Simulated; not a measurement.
Species: the thulium ion Tm9+. Configuration: [Kr] 4d10 4f11 5s2 5p1. All-electron calculation, Dirac Kohn-Sham, PBE, spin-unpolarised, spherical densities, finite nucleus; open shells fill j = l - 1/2 first; Fermi nuclear charge, rms radius 5.2256 fm. Program: a radial shooting solver on a logarithmic mesh with Libxc functionals.

Unscreened Slater integrals over Kohn-Sham orbitals (hartree). Large and small components are both included. Empty in this configuration: 5p3/2.

F0(4f7/2,4f7/2): 1.3611
F2(4f7/2,4f7/2): 0.66100
F4(4f7/2,4f7/2): 0.41747
F6(4f7/2,4f7/2): 0.30111
F0(4f7/2,4f5/2): 1.3683
F2(4f7/2,4f5/2): 0.66434
F4(4f7/2,4f5/2): 0.41956
G2(4f7/2,4f5/2): 0.66233
G4(4f7/2,4f5/2): 0.41835
G6(4f7/2,4f5/2): 0.30176
F0(4f7/2,5p1/2): 0.89599
G4(4f7/2,5p1/2): 0.12520
F0(4f7/2,5s1/2): 0.94378
G3(4f7/2,5s1/2): 0.16109
F0(4f7/2,5p3/2): 0.85949
F2(4f7/2,5p3/2): 0.29688
G2(4f7/2,5p3/2): 0.13210
G4(4f7/2,5p3/2): 0.10887
F0(4f5/2,4f5/2): 1.3756
F2(4f5/2,4f5/2): 0.66781
F4(4f5/2,4f5/2): 0.42175
F0(4f5/2,5p1/2): 0.89782
G2(4f5/2,5p1/2): 0.15218
F0(4f5/2,5s1/2): 0.94590
G3(4f5/2,5s1/2): 0.15834
F0(4f5/2,5p3/2): 0.86113
F2(4f5/2,5p3/2): 0.29471
G2(4f5/2,5p3/2): 0.12934
G4(4f5/2,5p3/2): 0.10692
F0(5p1/2,5p1/2): 0.75331
F0(5p1/2,5s1/2): 0.77759
G1(5p1/2,5s1/2): 0.54076
F0(5p1/2,5p3/2): 0.73354
G2(5p1/2,5p3/2): 0.39577
F0(5s1/2,5s1/2): 0.80521
F0(5s1/2,5p3/2): 0.75521
G1(5s1/2,5p3/2): 0.50674
F0(5p3/2,5p3/2): 0.71588
F2(5p3/2,5p3/2): 0.39145

The run behind this took 0.16 s of wall time on one thread (processor not recorded).
